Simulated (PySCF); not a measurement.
## From a computed spectrum to the compound

A species of 7 atoms with charge 0 has these harmonic modes (PBE0, small Gaussian bases with core potentials, PySCF 2.14.0):

| cm⁻¹ | km/mol | symmetry |
| --- | --- | --- |
| 14 | 48.0 | a2'' |
| 49 | 9.2 | e' |
| 49 | 9.2 | e' |
| 123 | 12.1 | a2'' |
| 134 | 0.0 | e'' |
| 134 | 0.0 | e'' |
| 147 | 0.0 | a2' |
| 218 | 0.3 | e' |
| 218 | 0.3 | e' |
| 354 | 0.0 | a1' |
| 376 | 129.1 | e' |
| 376 | 129.1 | e' |
| 2286 | 128.7 | e' |
| 2286 | 128.7 | e' |
| 2289 | 0.0 | a1' |

(1) Which species is it, and in which structure?

## Answers

(1) Er(CN)3 (singlet in the valence; each metal's 4f electrons, 11 of them, lie in its core potential, out of spins and levels):
```xyz
7

Er    0.0000    0.0000    0.0000
C     2.3211    0.0000    0.0000
N     3.4874    0.0000    0.0000
C    -1.1606    2.0101    0.0000
N    -1.7437    3.0202    0.0000
C    -1.1606   -2.0101    0.0000
N    -1.7437   -3.0202    0.0000
```
Ideal gas at 298.15 K and 1 bar: S = 448.8 J/(mol K), Cp = 124.7 J/(mol K), H − H(0 K) = 29.2 kJ/mol (rigid rotor, harmonic modes, spin degeneracy alone, that of the 4f electrons in the core included; the modes under 60 cm⁻¹ make these uncertain). An lcecp potential fixes the number of 4f electrons, so in runs with it no electron can move into or out of that shell.
 Other answers can fit too; this one was computed.

Cost: the PySCF run behind this (7 atoms in its input) needed 49 s on 2 threads of Arm Neoverse V1. The host was shared, so the time is rough.
